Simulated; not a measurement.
Input:

Input:
```yaml
crystal:
  periodic: [false, false, false]
  atoms:
    - {symbol: Cs, position_ang: [-0.00000000, -0.00000000, -0.69879311]}
    - {symbol: Cl, position_ang: [0.00000000, 0.00000000, 2.26080125]}
basis:
  gaussian:
    orbitals: def2-TZVP
magnetization: {spin_polarized: false}
correlation: {method: mp2, electrons: outside_noble_gas}
relax: {f_tol: 0.003, max_steps: 100}
```

Question: Which total energy does the run end on?

Answer: -479.64942 Eh (MP2/def2-TZVP). The basis has 66 functions.
